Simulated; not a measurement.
A nudged elastic band was laid between two geometries of CH$_{6}$GeO$_{2}$Si (11 atoms, charge 0, multiplicity 1).

Method: RKS PBE/def2-SVP.

```json
{
 "movable images": "5",
 "climbing image": "yes",
 "spring": "5.0 eV/Å²",
 "optimiser": "quadratic models (default)",
 "start path": "through a guess of the saddle point",
 "force threshold": "0.05 eV/Å",
 "iteration limit": "60",
 "end points": "relaxed"
}
```

First end point:

```xyz
11
Properties=species:S:1:pos:R:3
C -1.267 0.835 -0.113
O -0.748 0.469 1.169
Si 0.524 -0.650 1.250
Ge 1.040 -0.321 -1.063
O -0.288 0.955 -1.107
H -2.052 0.088 -0.404
H -1.749 1.830 0.011
H 0.057 -2.038 1.603
H 1.530 -0.187 2.261
H 2.318 0.424 -1.519
H 0.701 -1.461 -2.068
```

Last end point:

```xyz
11
Properties=species:S:1:pos:R:3
C -1.182 0.597 -0.066
O -0.714 -0.195 1.244
Si 1.075 -1.025 1.376
Ge 1.238 -0.351 -0.979
O -0.116 0.976 -0.750
H -1.858 -0.152 -0.555
H -1.752 1.456 0.349
H -1.364 -0.902 1.431
H 1.736 0.322 1.726
H 2.371 0.480 -1.651
H 0.630 -1.262 -2.105
```

(1) Which bonds break or form, and what moves?

(2) Give the energies along the band, and the barrier.

(3) What is the geometry of the highest image?

The band took 11 iterations and of the order of 110 core-seconds.

## Answers

(1) Bonds broken: Si3–H8. Bonds formed: O2–H8.

(2) It converged. The highest image is number 3 of 0 to 6, 241.2 kJ/mol above the first end and 86.9 kJ/mol above the last; the last end lies 154.3 kJ/mol above the first. Neighbouring images differ by up to 1.4 eV, so the band resolves the path poorly. A vibrational analysis at the climbing image gives one clearly imaginary mode, 1294i cm⁻¹: a first-order saddle point. The orbitals stay closed-shell, which can raise the energy where a bond breaks towards radicals; this wasn't checked here.

| image | path coordinate (Å) | energy (kJ/mol) | Si3–H8 (Å) | O2–H8 (Å) |
| --- | --- | --- | --- | --- |
| 0 | 0.00 | 0.0 | 1.51 | 2.67 |
| 1 | 0.64 | 9.1 | 1.50 | 2.54 |
| 2 | 1.28 | 105.0 | 1.49 | 1.99 |
| 3 | 1.92 | 241.2 | 1.63 | 1.33 |
| 4 | 2.39 | 179.6 | 2.04 | 1.00 |
| 5 | 2.87 | 155.4 | 2.42 | 0.98 |
| 6 | 3.34 | 154.3 | 2.44 | 0.98 |

(3) 
```xyz
11
Properties=species:S:1:pos:R:3
C -1.211 0.672 -0.050
O -0.720 0.283 1.266
Si 0.753 -0.987 1.221
Ge 1.114 -0.322 -1.074
O -0.183 0.994 -0.911
H -1.862 -0.157 -0.432
H -1.831 1.580 0.122
H -0.834 -0.996 1.594
H 1.823 -0.259 2.017
H 2.371 0.450 -1.552
H 0.647 -1.315 -2.180
```

Run time: 54 s on 2 threads of AMD EPYC 9R45 96-Core Processor (Zen 5) (shared host), peak memory 0.19 GiB.
